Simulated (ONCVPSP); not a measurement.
PBE ONCV dataset for Rh, scalar-relativistic all-electron reference.

Input for ONCVPSP 4.0.1:

```
# ATOM AND REFERENCE CONFIGURATION
# atsym  z   nc   nv     iexc    psfile
  Rh 45.00    8    1        4      upf
#
#   n    l    f
    1    0    2.00
    2    0    2.00
    2    1    6.00
    3    0    2.00
    3    1    6.00
    3    2   10.00
    4    0    2.00
    4    1    6.00
    4    2    8.00
#
# PSEUDOPOTENTIAL AND OPTIMIZATION
# lmax
    2
#
#   l,   rc,      ep,       ncon, nbas, qcut
    0    1.30    0.37    3    6    5.60
    1    1.50    0.14    4    8    5.80
    2    1.25    0.00    4    6    8.10
#
# LOCAL POTENTIAL
# lloc, lpopt,  rc(5),   dvloc0
    4    1    1.00    0.00
#
# VANDERBILT-KLEINMAN-BYLANDER PROJECTORs
# l, nproj, debl
    0    3    2.40
    1    2    3.40
    2    1    3.30
#
# MODEL CORE CHARGE
# icmod, fcfact, rcfact
    3    2.75    1.25
#
# LOG DERIVATIVE ANALYSIS
# epsh1, epsh2, depsh
   -2.00    5.00    0.02
#
# OUTPUT GRID
# rlmax, drl
    6.00    0.01
#
# TEST CONFIGURATIONS
# ncnf
    4
# nvcnf
#   n    l    f
    2
    4    2    8.00
    5    0    1.00
#
    1
    4    2    7.00
#
    1
    4    2    6.00
#
    2
    4    2    8.00
    5    1    1.00
#
```

Command:

```bash
oncvpsp.x < Rh.dat > Rh.out
```

Resulting log (shortened: citation, most of the input echo, consistency checks and plot data are left out):

```
ONCVPSP  (Optimized Norm-Conservinng Vanderbilt PSeudopotential)
scalar-relativistic version 4.0.1

#   n    l    f        energy (Ha)
    1    0    2.00    -8.4694631E+02
    2    0    2.00    -1.2302302E+02
    2    1    6.00    -1.1028027E+02
    3    0    2.00    -2.2212999E+01
    3    1    6.00    -1.8023657E+01
    3    2   10.00    -1.1325757E+01
    4    0    2.00    -3.3142598E+00
    4    1    6.00    -2.1368040E+00
    4    2    8.00    -4.9917926E-01

Reference configufation results
  iterations    26
  all-electron total energy (Ha)   -4.78384162D+03

Begin loop to  construct optimized pseudo wave functions
and semi-local pseudopoentials for all angular momenta

   Wellstate for l =  0  n =  6
     eigenvalue =   0.3700
     asymptotic potential =   0.8700
     half-point radius =  4.7774

   Wellstate for l =  0  n =  7
     eigenvalue =   2.7700
     asymptotic potential =   3.2700
     half-point radius =  3.3693

   Wellstate for l =  0  n =  7
     eigenvalue =   5.1700
     asymptotic potential =   5.6700
     half-point radius =  2.5914

Calculating optimized projector #   1

 for l=   0

    Fraction of norm inside rc  0.029236
    Optimizing pswf for qcut=   5.60 a_B^-1,  ecut=  15.68 Ha
    Residual kinetic energy error=  1.55D-03 Ha
 ERROR pspot:  first pseudo wave function has node,          program will stop
 ERROR pspot: try changing psp parameters for this l
```

The run stopped because the optimised pseudo-wave of the first projector has a node, so the radial equation cannot be inverted for a potential.

The run took about 0.38 s on one core of a shared server CPU.
